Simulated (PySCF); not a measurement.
Job file and geometry (Å, from GFN2-xTB) of an NMR shielding run on SMILES CC#[C][GeH]([NH2])[NH2], C$_{3}$H$_{8}$GeN$_{2}$, GIAO PBE0/pcSseg-1 NMR shielding, non-relativistic, gas phase in PySCF 2.14.0, density-fitted response routines; density fitting, a coarse starting grid and PySCF grid level 2 are the driver's defaults:

```
$ OMP_NUM_THREADS=1 python probes_run.py task.json out

{"job": {"kind": "nmr", "xc": "PBE0", "basis": "pcSseg-1"}, "charge": 0, "multiplicity": 1}
C      3.168027    -0.127992     0.307919
C      1.730484    -0.040620     0.453851
C      0.535970     0.049923     0.586083
Ge    -1.364589     0.077018     0.771005
N     -1.959946     1.473349    -0.218852
N     -2.249192    -1.342555     0.072093
H      3.504457     0.527719    -0.494842
H      3.455752    -1.152576     0.072024
H      3.654225     0.170806     1.236337
H     -1.703980     0.080334     2.247591
H     -1.566464     2.380751    -0.018024
H     -2.964158     1.561341    -0.277929
H     -2.212769    -1.408354    -0.935655
H     -2.028494    -2.249617     0.456257
```

Q: What does the program print?

A: 
```
coarse grid: 52976 points
cycle   1  E = -2304.6992025384  dE = -5.869e-02  |g| = 1.064e+00  |ddm| = 3.982e+00
cycle   2  E = -2304.6193289585  dE =  7.987e-02  |g| = 1.214e+00  |ddm| = 1.705e+00
cycle   3  E = -2304.8271120929  dE = -2.078e-01  |g| = 1.411e-01  |ddm| = 1.048e+00
cycle   4  E = -2304.8304766053  dE = -3.365e-03  |g| = 7.021e-02  |ddm| = 1.497e-01
cycle   5  E = -2304.8314055006  dE = -9.289e-04  |g| = 2.584e-02  |ddm| = 6.142e-02
cycle   6  E = -2304.8315668107  dE = -1.613e-04  |g| = 5.109e-03  |ddm| = 2.183e-02
cycle   7  E = -2304.8315725375  dE = -5.727e-06  |g| = 9.246e-04  |ddm| = 5.002e-03
final grid: 111624 points
cycle   8  E = -2304.8315471797  dE = -1.314e-08  |g| = 9.444e-04  |ddm| = 2.019e-03
cycle   9  E = -2304.8315471200  dE =  5.976e-08  |g| = 1.116e-03  |ddm| = 1.562e-03
cycle  10  E = -2304.8315473439  dE = -2.239e-07  |g| = 2.114e-04  |ddm| = 8.350e-04
cycle  11  E = -2304.8315473548  dE = -1.089e-08  |g| = 3.826e-05  |ddm| = 1.722e-04
cycle  12  E = -2304.8315473551  dE = -3.247e-10  |g| = 8.015e-06  |ddm| = 2.990e-05
converged SCF energy = -2304.8315473551

GIAO shielding tensors (ppm)
atom      isotropic    diamagn.    paramagn.     s11        s22        s33       span
  0 C      181.237     252.088     -70.851    172.925    173.134    197.653     24.728
  1 C       79.475     272.404    -192.930    -16.852    -12.515    267.791    284.643
  2 C       98.534     272.434    -173.900     10.521     10.827    274.255    263.734
  3 Ge    1364.957    2754.473   -1389.515   1305.893   1333.539   1455.441    149.548
  4 N      258.393     317.191     -58.798    212.890    269.142    293.148     80.258
  5 N      252.676     321.906     -69.229    214.514    265.427    278.088     63.574
  6 H       29.711      29.632       0.079     24.558     28.098     36.478     11.920
  7 H       29.727      29.058       0.669     24.570     28.113     36.499     11.929
  8 H       29.714      27.261       2.453     24.570     28.008     36.566     11.996
  9 H       26.344      28.002      -1.658     19.855     20.735     38.443     18.588
 10 H       31.821      31.617       0.204     23.432     27.648     44.382     20.950
 11 H       31.747      29.290       2.457     23.271     27.489     44.481     21.210
 12 H       31.508      33.280      -1.772     24.017     27.532     42.975     18.958
 13 H       31.708      32.122      -0.414     23.905     26.862     44.358     20.453
```

Relativistic effects, spin–orbit coupling among them, are left out; they matter for Ge and for the light atoms bonded to it.

Size and cost of the density-fitted run: 166 basis functions, 51 s wall time on 1 thread of an Intel Xeon Platinum 8375C, shared host; peak memory 0.85 GiB.
